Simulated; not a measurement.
Harmonic frequencies (cm⁻¹) at PBE0-D4/def2-TZVP from the program: 41, 92, 271, 325, 410, 434, 461, 503, 577, 728, 862, 934, 938, 1981, 2206, 2217, 2220, 2716.

Each molecule was computed in one conformer, which needn't be the lowest.

(1) Which molecule is it?
A. `C=C1CO1`
B. `S[SiH2][GaH2]`
C. `[SiH3][SiH]1[AlH][S]1`
D. `[SiH3][GaH][SH]`

## Answers

(1) D.

Wall-clock times of runs on species here: PBE0-D4/def2-TZVP vibrational analysis (4 runs), 56 s to 3.4 min each. They ran on 2 threads of various AMD EPYC, Arm Neoverse and Intel Xeon processors. Shared hosts; development build.
